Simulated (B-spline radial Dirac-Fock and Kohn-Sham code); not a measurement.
Model: ΔSCF Dirac-Fock with Breit, self-energy and vacuum polarisation, finite nucleus, configuration average. Program: a radial B-spline solver. Electron correlation is not included.

Question: An atom or ion in its tabulated ground configuration has these computed binding energies (the last is its least bound level). Which is it?

```
level  binding energy (eV)
   2s              25134.4
2p1/2              24288.2
3d3/2               5961.6
3d5/2               5763.8
4p3/2               2885.8
4d5/2               2553.4
   4f               2230.4
```

Answer: Pu⁴⁵⁺: Z = 94 with 49 electrons, [Kr] 4d10 4f3.
